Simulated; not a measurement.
Input file:

```yaml
crystal:
  periodic: [false, false, false]
  atoms:
    - { symbol: Ge, position_ang: [-0.8999, 0.3459, -0.6175] }
    - { symbol: H, position_ang: [0.9189, 1.1808, -0.6422] }
    - { symbol: H, position_ang: [-0.445, 0.1643, -2.025] }
    - { symbol: H, position_ang: [-1.1396, 1.7347, -0.1324] }
    - { symbol: H, position_ang: [-2.2588, -0.4339, -0.4751] }
    - { symbol: H, position_ang: [0.9361, 0.4331, -0.0142] }
    - { symbol: C, position_ang: [0.5737, -0.6786, 0.7751] }
    - { symbol: H, position_ang: [1.3994, -1.1855, 0.2729] }
    - { symbol: H, position_ang: [-0.0004, -1.4916, 1.245] }
    - { symbol: H, position_ang: [0.9157, -0.0693, 1.6134] }
basis:
  gaussian: { orbitals: def2-TZVP }
hamiltonian:
  xc: pbe0
relax:
  f_tol: 0.15
  max_steps: 25
  restrain:
    - { distance: [0, 6], at: 1.96, k: 30.0 }
    - { distance: [5, 1], at: 0.62, k: 30.0 }
    - { distance: [0, 1], at: 2.81, k: 30.0 }
    - { distance: [5, 6], at: 2.37, k: 30.0 }
```

Run as:

```bash
$ dft run input.yaml --threads 4 --pin off --max-ram 5120MiB --backend cpu --events-out ev --progress --plain --runs-dir out
```

Hardware: 4 threads of Arm Neoverse N1, on a shared host.

**Question.** Roughly how long does this run take, and how much memory?

**Answer.** 19 s, with a peak of 0.24 GiB, for 9 ionic steps.
